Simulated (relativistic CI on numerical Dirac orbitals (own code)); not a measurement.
## Level scheme of Cn LXXVI

These numbers are calculated, not measured: Dirac-Coulomb-Breit CI, separate exchange-only KLI orbitals for each configuration, model QED, unscaled Slater integrals (own radial code, finite nucleus).

Configuration list (outside the closed core [Ar] 3d10): 4s2 4p6 4d, 4s2 4p6 4f, 4s2 4p5 4d2, 4s2 4p5 4d 4f, 4s 4p6 4d2, 4s 4p6 4d 4f, 4s2 4p6 5s, 4s2 4p6 5p, 4s2 4p5 4d 5s, 4s2 4p6 5d, 4s2 4p6 5f, 4s2 4p6 5g, 4s2 4p5 4d 5p, 4s 4p6 4f 5s, 4p6 4d2 4f, 4s2 4p5 4d 5d, 4s2 4p6 6s, 4p6 4d3, 4p5 4d4, 4p5 4d3 4f, 4p6 4d 4f2, 4p6 4f3, 4p5 4d2 4f2, 4p5 4d 4f3, 4p6 4f2 5s, 4s 4p6 4f2, 4s 4p5 4f3, 4s 4p6 4f 5p, 4s 4p5 4f2 5p, 4p6 4f2 5p. Double excitations out of closed p, d and f shells are left out; levels of such configurations are missing from the list, as are those of other unlisted configurations, and high levels can miss mixing partners. These lack a partner that the ground configuration has and come out too high: 4s2 4p5 4d 5s, 4s2 4p5 4d 5p, 4s2 4p5 4d 5d, 4s2 4p6 5d, 4s2 4p6 5f.

The lowest level is 4s2 4p6 4d 2D_3/2, with 100 % of that term; Hund's rules for 4s2 4p6 4d give 2D with J = 3/2, in agreement.

```tsv
No.	Configuration	Term	J	E (eV)	%	Next component (%)	jj configuration (%)
1	4s2 4p6 4d	2D	3/2	0.000	100		4d3/2 (100)
2	4s2 4p6 4d	2D	5/2	163.877	100		4d5/2 (100)
3	4p5 4d2(3F)	4D°	3/2	300.629	33	27 4F°	4p3/2^3 4d3/2^2 (100)
4	4p5 4d2(3F)	4D°	1/2	305.462	76	22 2P°	4p3/2^3 4d3/2^2 (98)
5	4p5 4d2(3F)	4F°	5/2	307.734	31	24 2D°	4p3/2^3 4d3/2^2 (99)
6	4p5 4d2(3F)	2G°	7/2	308.998	35	28 2F°	4p3/2^3 4d3/2^2 (100)
7	4p5 4d2(1S)	2P°	3/2	325.864	37	18 4P°	4p3/2^3 4d3/2^2 (99)
8	4p5 4d2(3F)	4D°	5/2	458.706	46	20 4P°	4p3/2^3 4d3/2 4d5/2 (99)
9	4p5 4d2(3F)	4G°	9/2	463.844	69	21 2G°	4p3/2^3 4d3/2 4d5/2 (100)
10	4p5 4d2(3F)	4F°	7/2	466.130	43	30 4D°	4p3/2^3 4d3/2 4d5/2 (99)
11	4p5 4d2(3F)	4D°	3/2	470.171	47	33 2D°	4p3/2^3 4d3/2 4d5/2 (99)
12	4p5 4d2(3P)	4P°	5/2	470.661	37	33 2F°	4p3/2^3 4d3/2 4d5/2 (100)
13	4p5 4d2(1G)	2H°	11/2	472.032	76	24 4G°	4p3/2^3 4d3/2 4d5/2 (100)
14	4p5 4d2(3F)	2G°	7/2	473.194	45	30 2F°	4p3/2^3 4d3/2 4d5/2 (100)
15	4p5 4d2(3P)	2S°	1/2	477.479	36	29 4P°	4p3/2^3 4d3/2 4d5/2 (100)
16	4p5 4d2(1G)	2G°	7/2	482.204	34	32 2F°	4p3/2^3 4d3/2 4d5/2 (99)
17	4p5 4d2(3P)	4D°	5/2	482.651	47	39 2D°	4p3/2^3 4d3/2 4d5/2 (98)
18	4p5 4d2(3P)	4S°	3/2	485.639	39	28 2D°	4p3/2^3 4d3/2 4d5/2 (100)
19	4p5 4d2(1G)	2G°	9/2	486.547	66	20 2H°	4p3/2^3 4d3/2 4d5/2 (100)
20	4p5 4d2(1G)	2F°	5/2	491.393	46	40 4s2 4p6 4f 2F°	4p3/2^3 4d3/2 4d5/2 (59)
21	4p5 4d2(3F)	2D°	3/2	510.419	48	23 4F°	4p3/2^3 4d3/2 4d5/2 (99)
22	4p5 4d2(3P)	2P°	1/2	518.859	74	20 4D°	4p3/2^3 4d3/2 4d5/2 (98)
23	4s2 4p6 4f	2F°	5/2	548.023	58	33 4s2 4p5 4d2 2F°	4f5/2 (58)
24	4s2 4p6 4f	2F°	7/2	572.520	93	3 4s2 4p5 4d2 4D°	4f7/2 (93)
25	4p5 4d2(3F)	4G°	11/2	626.788	76	24 2H°	4p3/2^3 4d5/2^2 (100)
26	4p5 4d2(1D)	2D°	5/2	632.534	53	18 4P°	4p3/2^3 4d5/2^2 (100)
27	4p5 4d2(3F)	4F°	9/2	635.608	52	41 2G°	4p3/2^3 4d5/2^2 (100)
28	4p5 4d2(1D)	2F°	7/2	640.174	49	41 4D°	4p3/2^3 4d5/2^2 (97)
29	4p5 4d2(1D)	2P°	1/2	643.283	60	26 2S°	4p3/2^3 4d5/2^2 (100)
30	4p5 4d2(1S)	2P°	3/2	660.964	54	23 2D°	4p3/2^3 4d5/2^2 (100)
31	4p5 4d2(3F)	2F°	7/2	662.933	46	28 4D°	4p3/2^3 4d5/2^2 (95)
32	4p5 4d2(3P)	2P°	3/2	679.070	58	17 2D°	4p3/2^3 4d5/2^2 (99)
33	4p5 4d2(3F)	2D°	5/2	682.789	59	15 2F°	4p3/2^3 4d5/2^2 (99)
34	4s2 4p5 4d 4f	4G	5/2	803.050	82	13 2F	4p3/2^3 4d3/2 4f5/2 (100)
35	4s2 4p5 4d 4f	2I	11/2	815.530	48	32 4I	4p3/2^3 4d3/2 4f5/2 (100)
36	4s2 4p5 4d 4f	4H	7/2	817.611	35	34 4G	4p3/2^3 4d3/2 4f5/2 (98)
37	4s2 4p5 4d 4f	4F	3/2	820.969	33	26 2D	4p3/2^3 4d3/2 4f5/2 (100)
38	4s2 4p5 4d 4f	4D	1/2	821.507	61	33 2P	4p3/2^3 4d3/2 4f5/2 (99)
39	4s2 4p5 4d 4f	4H	9/2	822.693	31	31 2H	4p3/2^3 4d3/2 4f5/2 (100)
40	4s2 4p5 4d 4f	2D	5/2	823.441	29	25 4F	4p3/2^3 4d3/2 4f5/2 (99)
41	4s2 4p5 4d 4f	2F	7/2	826.689	32	28 2G	4p3/2^3 4d3/2 4f5/2 (100)
42	4s2 4p5 4d 4f	4F	3/2	832.967	68	16 2D	4p3/2^3 4d3/2 4f5/2 (96)
43	4s2 4p5 4d 4f	4F	5/2	833.900	30	29 4G	4p3/2^3 4d3/2 4f5/2 (98)
44	4s2 4p5 4d 4f	2H	9/2	838.782	39	28 4H	4p3/2^3 4d3/2 4f5/2 (99)
45	4s2 4p5 4d 4f	4G	7/2	841.150	30	27 2G	4p3/2^3 4d3/2 4f5/2 (99)
46	4s2 4p5 4d 4f	4P	1/2	844.093	43	25 2S	4p3/2^3 4d3/2 4f5/2 (97)
47	4s2 4p5 4d 4f	2D	5/2	850.210	35	20 2F	4p3/2^3 4d3/2 4f5/2 (99)
48	4s2 4p5 4d 4f	2P	3/2	852.177	29	22 4D	4p3/2^3 4d3/2 4f5/2 (97)
49	4s2 4p5 4d 4f	4D	7/2	870.804	28	24 4F	4p3/2^3 4d3/2 4f7/2 (99)
50	4s2 4p5 4d 4f	2H	11/2	874.703	37	29 4G	4p3/2^3 4d3/2 4f7/2 (99)
51	4s2 4p5 4d 4f	4F	9/2	877.153	39	35 4G	4p3/2^3 4d3/2 4f7/2 (98)
52	4s2 4p5 4d 4f	4I	13/2	880.900	46	42 2I	4p3/2^3 4d3/2 4f7/2 (97)
53	4s2 4p5 4d 4f	4D	7/2	881.719	29	22 2F	4p3/2^3 4d3/2 4f7/2 (99)
54	4s2 4p5 4d 4f	2F	5/2	881.737	39	21 4D	4p3/2^3 4d3/2 4f7/2 (97)
55	4s2 4p5 4d 4f	2G	9/2	884.358	37	27 2H	4p3/2^3 4d3/2 4f7/2 (99)
56	4s2 4p5 4d 4f	2F	5/2	888.852	49	24 2D	4p3/2^3 4d3/2 4f7/2 (98)
57	4s2 4p5 4d 4f	4G	9/2	889.807	30	25 2H	4p3/2^3 4d3/2 4f7/2 (97)
58	4s2 4p5 4d 4f	2D	3/2	891.164	27	26 2P	4p3/2^3 4d3/2 4f7/2 (98)
59	4s2 4p5 4d 4f	2G	7/2	891.182	40	18 4D	4p3/2^3 4d3/2 4f7/2 (97)
60	4s2 4p5 4d 4f	4H	11/2	894.218	35	29 2H	4p3/2^3 4d3/2 4f7/2 (97)
61	4s2 4p5 4d 4f	2G	7/2	894.326	30	22 4D	4p3/2^3 4d3/2 4f7/2 (98)
62	4s2 4p5 4d 4f	2D	3/2	895.362	43	29 2P	4p3/2^3 4d3/2 4f7/2 (96)
63	4s2 4p5 4d 4f	4P	5/2	897.985	36	27 2D	4p3/2^3 4d3/2 4f7/2 (99)
64	4s2 4p5 4d 4f	2P	1/2	898.817	46	29 2S	4p3/2^3 4d3/2 4f7/2 (96)
65	4s2 4p5 4d 4f	4F	5/2	982.859	31	29 4D	4p3/2^3 4d5/2 4f5/2 (99)
66	4s2 4p5 4d 4f	4F	7/2	984.570	38	20 4G	4p3/2^3 4d5/2 4f5/2 (98)
67	4s2 4p5 4d 4f	4P	3/2	985.183	39	25 4D	4p3/2^3 4d5/2 4f5/2 (99)
68	4s2 4p5 4d 4f	4H	11/2	986.650	42	41 2H	4p3/2^3 4d5/2 4f5/2 (99)
69	4s2 4p5 4d 4f	4G	9/2	989.269	41	22 4F	4p3/2^3 4d5/2 4f5/2 (98)
70	4s2 4p5 4d 4f	2F	5/2	991.484	35	21 4D	4p3/2^3 4d5/2 4f5/2 (97)
```

Energies count from the lowest computed level; ° marks odd parity. Percentages are summed over parent terms; the parents shown are those of the largest component, closed shells are left out there. Filled j subshells are mostly left out of the jj labels.

The mean weight of the leading LS term, summed over parents, in these 70 levels is 47 %, and that of the leading jj configuration (from the same eigenvectors) 97 %, so jj coupling describes them better and the LS labels are nominal.

At this charge energies of transitions that change n are usually good to better than 1 %, and those within a shell (Δn = 0) to a few per cent.

LS names give the leading component of a level, which can be under half, so a name can repeat, a term be missing and a line seem to break the LS rules.

Timing: the run behind this took 23 s (wall time) on one thread of Arm Neoverse N1. The host was shared, so the time is rough.
